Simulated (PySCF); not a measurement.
Computed IR spectrum (relative IR intensity) of a molecule C3H5GeNO. Coordinates come from a PBE-D3(BJ)/def2-SVP optimisation. Other conformers were not sampled. Method: PBE-D3(BJ)/def2-SVP run with PySCF. Frequencies are harmonic and unscaled.

ν (cm⁻¹): 414 (m), 442 (m), 493 (w), 508 (m), 564 (m), 598 (w), 705 (vs), 869 (w), 951 (w), 959 (w), 964 (vw), 992 (m), 1119 (vs), 1217 (vw), 1243 (vw), 1360 (w), 1546 (s), 1609 (vw), 2075 (vs), 3034 (m), 3055 (w), 3093 (vw) (against the strongest line: vs over 80 %, s over 45 %, m over 15 %, w over 4 %, vw less)

**Question.** Identify the compound among the candidates.
A. C=[CH][GeH2][N]=C=O
B. [OH][Ge@@H]1[CH]=CC=[N]1
C. C=[CH][Ge@@H]1[N]=C[O]1
D. [GeH3][c]1ncco1

**Answer.** C, C=[CH][Ge@@H]1[N]=C[O]1
